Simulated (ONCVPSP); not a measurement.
**Which change was made? (Am, ONCV)**

| Quantity | Value |
| --- | --- |
| Element | americium |
| Generator | ONCVPSP 4.0.1 |
| Type | optimised norm-conserving Vanderbilt (ONCV) |
| Functional | PBE |
| Relativity | scalar-relativistic |
| Frozen core | [Xe] 4f14 5d10 5f6 |
| Valence charge | 11 |
| Reference configuration | 6s2 6p6 6d1 7s1.5 (charge +0.5) |
| Partial waves | 6s+7s: rc 2.40 bohr, ncon 4, nbas 8, qcut 4.9 1/bohr, 2 projectors; 6p: rc 1.60 bohr, ncon 5, nbas 10, qcut 4.5 1/bohr, 2 projectors, debl 2.1 Ha; 6d: rc 3.45 bohr, ncon 4, nbas 8, qcut 4.2 1/bohr, 2 projectors, debl 2.3 Ha |
| Local potential | polynomial inside 1.30 bohr (lpopt 5, dvloc0 0 Ha) |
| Core correction | Teter function, fcfact 3.75, rcfact 1.8 |

Cutoffs, loose and tight: the cutoffs (Ha) at which the residual kinetic energy of the hardest occupied pseudo-wave falls to 1 and 0.1 mHa per electron. They do not see the model core or the augmentation charge, which bear on the density cutoff. Test errors are all-electron minus pseudo excitation energies from the reference, over the configurations 6s2 6p6 6d1 7s2; 6s2 6p6 6d1 7s1; 6s2 6p6 6d1 7s0; 6s2 6p6 6d2 7s0; variants that change the core or the reference have their own tests.

The base gives: outcome: generated; cutoff, loose: 49 Ha; cutoff, tight: 118 Ha; bound ghosts: s; GHOST(+) flags above zero: p, d; largest test error (meV): -146.

Question: After one change the result is: outcome: generated; cutoff, loose: 16 Ha; cutoff, tight: 20 Ha; bound ghosts: s; GHOST(+) flags above zero: p, d; largest test error (meV): -139. Which change was it?
A. s: qcut 6.7; p: qcut 6.2; d: qcut 5.8
B. p: qcut 2.5
C. core [Xe] 4f14 5d10, valence charge 17; reference 5f7 6s2 6p6 7s2; waves now 6s+7s: rc 2.35 bohr, ncon 3, nbas 6, qcut 6.7 1/bohr, 2 projectors; 6p: rc 2.25 bohr, ncon 4, nbas 7, qcut 7.3 1/bohr, 2 projectors, debl 3.3 Ha; d scattering state at 0.03 Ha: rc 2.00 bohr, ncon 3, nbas 7, qcut 4.3 1/bohr, 2 projectors, debl 3.6 Ha; 5f: rc 1.50 bohr, ncon 3, nbas 7, qcut 10.3 1/bohr, 1 projector; local potential polynomial inside 1.10 bohr (lpopt 5, dvloc0 4 Ha)

Answer: A. The others give: p: qcut 2.5 → outcome: generated; cutoff, loose: 103 Ha; cutoff, tight: 128 Ha; bound ghosts: s; GHOST(+) flags above zero: p, d; largest test error (meV): -146 | core [Xe] 4f14 5d10, valence charge 17; reference 5f7 6s2 6p6 7s2; waves now 6s+7s: rc 2.35 bohr, ncon 3, nbas 6, qcut 6.7 1/bohr, 2 projectors; 6p: rc 2.25 bohr, ncon 4, nbas 7, qcut 7.3 1/bohr, 2 projectors, debl 3.3 Ha; d scattering state at 0.03 Ha: rc 2.00 bohr, ncon 3, nbas 7, qcut 4.3 1/bohr, 2 projectors, debl 3.6 Ha; 5f: rc 1.50 bohr, ncon 3, nbas 7, qcut 10.3 1/bohr, 1 projector; local potential polynomial inside 1.10 bohr (lpopt 5, dvloc0 4 Ha) → outcome: generated, projector energies reset by the program; cutoff, loose: 44 Ha; cutoff, tight: 49 Ha; bound ghosts: s; GHOST(+) flags above zero: p, d; largest test error (meV): -47 over the solved tests; 2 of 4 tests not solved or not reliable.

Timing: 4 timed runs behind this took 6.4 to 7.3 s of wall time each, on one thread (processor not recorded).
